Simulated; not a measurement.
Gas-phase electronic energies from the program, PBE0-D4/def2-TZVP geometries. CCSD(T)/CBS is the MP2 limit (def2-TZVPP, def2-QZVPP) plus CCSD(T) − MP2 in def2-TZVPP, frozen cores. This one scheme is used for every species. DFT in def2-TZVPP. One conformer a species, not always the lowest.

Consider the hydrogenolysis of a C–Si bond: `BC[SiH2]O` + H₂ → `BC` + `O[SiH3]`.

`BC[SiH2]O`:

```xyz
11

B    -0.126   -0.427   -1.789
C    -0.394   -0.678   -0.300
Si    0.461    0.633    0.753
O     0.276    0.308    2.358
H     0.840   -0.891   -2.324
H    -0.844    0.287   -2.430
H     0.024   -1.617    0.078
H    -1.451   -0.591   -0.023
H     1.923    0.625    0.524
H    -0.105    1.969    0.420
H    -0.603    0.382    2.733
```

H₂:

Z-matrix (Å, degrees):
```
H
H 1 0.746
```

`BC`:

Cartesian coordinates in Å:
```
B 0.350 -0.004 -0.806
C -0.194 -0.007 0.643
H 0.663 1.020 -1.345
H 0.407 -1.017 -1.445
H 0.138 0.826 1.266
H -1.281 0.135 0.508
H -0.083 -0.952 1.179
```

`O[SiH3]`:

Cartesian coordinates in Å:
```
O -0.695 0.381 1.007
Si 0.062 -0.076 -0.383
H -0.198 0.331 1.824
H 1.262 0.762 -0.656
H -0.933 0.102 -1.465
H 0.501 -1.498 -0.328
```

CCSD(T)/CBS gives +0.8 kJ/mol.

**Question.** Another level gave -8.1 kJ/mol. Which?
A. r2SCAN-D4/def2-TZVPP
B. B97M-V/def2-TZVPP
C. BHLYP/def2-TZVPP
D. BHLYP-D4/def2-TZVPP

**Answer.** D. BHLYP-D4 -8.1, B97M-V -4.0, r2SCAN-D4 3.9, BHLYP -17.0 kJ/mol.

**Question.** What do rigid-rotor, harmonic-oscillator terms from PBE0-D4/def2-TZVP frequencies (298.15 K, 1 bar) make of the CCSD(T)/CBS value? (An estimate is asked.)

**Answer.** The calculation gave: ΔZPE = +13.5 kJ/mol, ΔH = +10.5 kJ/mol, ΔS = 42 J/(mol·K), ΔG = -2.0 kJ/mol.

Largest T1 diagnostic among the species: 0.011.

In def2-TZVPP, CCSD(T) changes the Hartree–Fock value by +28.5 kJ/mol (the triples alone add +5.5 kJ/mol) and MP2 changes it by +34.3 kJ/mol. At CCSD(T), def2-SVP lies −14.1 kJ/mol from the extrapolated value and def2-TZVPP −2.3 kJ/mol. The D4 term adds +10.6 kJ/mol with B3LYP and +5.8 kJ/mol with PBE0; it sums over pairs of atoms, weighted by their polarisabilities, and B3LYP, whose exchange is more repulsive, gets the larger term.

B3LYP here is the variant with VWN-RPA as its local correlation; programs differ in this.

CCSD(T)/CBS has its own doubt, a few kJ/mol and more with outer-core shells, so smaller differences from it don't rank the levels.

Wall-clock times of runs on species here (2 to 11 atoms): CCSD(T)/def2-SVP single point (4 runs), 0.1 to 3.8 s each on 2 threads; BHLYP-D4/def2-TZVPP single point (4 runs), 0.1 to 3.1 s each on 2 threads; B97M-V/def2-TZVPP single point (4 runs), 0.15 to 8.5 s each on 2 threads; CCSD(T)/def2-QZVPP single point (2 runs), 0.15 to 6.5 s each on 2 threads, plus one NVIDIA H100 GPU for one of the runs; PBE0-D4/def2-TZVP relaxation (4 runs), 0.15 to 50 s each on 2 threads; PBE0-D4/def2-TZVP vibrational analysis (4 runs), 0.15 s to 2.2 min each on 2 threads. The processor was AMD EPYC 7B13 (where recorded). Some hosts and some GPUs were shared, so the times are rough. The program was a development build.
